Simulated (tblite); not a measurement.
Method: GFN2-xTB as coded in tblite; computed harmonic values from a numerical Hessian at the method's own geometry, unscaled. Against measured fundamentals such values can be off by several per cent, at times by over 20. Modes of hydrogen on silicon can be 10 to 20 % off. One conformer each. Open shells enter through the occupations alone, without spin polarisation, and single modes of such species can be off by tens of per cent. Thermal functions are those of the rigid rotor and harmonic oscillator, without mixing of conformers.

Question: Order these by their ideal-gas entropy at 200 K and 1 bar, highest first (J/(mol K)).
A. `[SiH2]1OC[C@@H](c2ccco2)S1`
B. `CCC[C](O)CF` [radical]
C. `CCC[C@H](O)[CH]F` [radical]
D. `F[C@@H]1C=C(C(F)(F)F)C[SiH2]1`

Answer: D (369.9), A (359.6), B (351.4), C (341.2).

```
                       SMILES  atoms  mass (u)  symmetry number  modes under 300 cm⁻¹  ZPE (kJ/mol)  S translation (J/(mol K))  S rotation  S vibration  S spin      S     Cp
F[C@@H]1C=C(C(F)(F)F)C[SiH2]1     16    170.02                1                     7         256.8                      164.6       122.0         83.2     0.0  369.9  124.1
   c1coc([C@@H]2CO[SiH2]S2)c1     18    172.00                1                     6         333.5                      164.8       120.8         74.0     0.0  359.6  114.2
                  CCC[C](O)CF     17    105.07                1                     6         370.0                      158.6       113.1         73.9     5.8  351.4  106.3
             CCC[C@H](O)[CH]F     17    105.07                1                     6         369.0                      158.6       112.5         64.3     5.8  341.2  106.1
```

Entropies and Cp are for 200 K and 1 bar.

Timing: 4 timed runs behind this (GFN2-xTB harmonic vibrations; inputs of 16 to 18 atoms) took 0.36 to 1.6 s of wall time each, on one thread of various Arm Neoverse processors. The hosts were shared with other jobs.
